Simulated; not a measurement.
The fermium ion Fm56+, 44 electrons, occupied as [Kr] 4d8 (the NIST ground configuration).

Method: scalar-relativistic Kohn-Sham, PBEsol, spin-polarised, spherical densities, finite nucleus; open shells are filled with parallel spins first (spin-orbit coupling, left out, can overturn this in heavy ions); Fermi nuclear charge, rms radius 5.89 fm (estimated from 0.836 A^(1/3) + 0.57 fm); computed with a radial shooting solver on a logarithmic mesh with Libxc functionals.

Energy parts (eV):
part                       energy
total                  -879994.96
kinetic                1088572.61
electron-nucleus      -2129863.64
Hartree                 172641.03
exchange-correlation    -11344.96

Orbitals (lengths in bohr, moments of r in powers of bohr):
1s up: occ. 1; eigenvalue (eV) -145507.7; <r> 0.01200
1s down: occ. 1; eigenvalue (eV) -145507.6; <r> 0.01200
2s up: occ. 1; eigenvalue (eV) -30531.34; <r> 0.05032
2s down: occ. 1; eigenvalue (eV) -30528.18; <r> 0.05032
2p up: occ. 3; eigenvalue (eV) -25134.40; <r> 0.04810
2p down: occ. 3; eigenvalue (eV) -25131.57; <r> 0.04810
3s up: occ. 1; eigenvalue (eV) -10063.55; <r> 0.1292
3s down: occ. 1; eigenvalue (eV) -10061.75; <r> 0.1292
3p up: occ. 3; eigenvalue (eV) -8582.673; <r> 0.1349
3p down: occ. 3; eigenvalue (eV) -8580.708; <r> 0.1348
3d up: occ. 5; eigenvalue (eV) -7482.947; <r> 0.1229
3d down: occ. 5; eigenvalue (eV) -7480.138; <r> 0.1229
4s up: occ. 1; eigenvalue (eV) -4535.952; <r> 0.2624
4s down: occ. 1; eigenvalue (eV) -4529.017; <r> 0.2624
4p up: occ. 3; eigenvalue (eV) -4005.580; <r> 0.2795
4p down: occ. 3; eigenvalue (eV) -3998.802; <r> 0.2795
4d up: occ. 5; eigenvalue (eV) -3570.721; <r> 0.2789
4d down: occ. 3; eigenvalue (eV) -3563.871; <r> 0.2790

The highest occupied level is 4d down at -3563.9 eV. The density falls to 0.001 e/bohr^3 at r = 0.80 bohr. Summed over all electrons, <r^2> = 1.763 bohr^2, which gives a Langevin (diamagnetic) susceptibility term of -1.4 x 10^-6 cm^3/mol.

The calculation behind this took 0.21 s of wall time on one thread (processor not recorded).
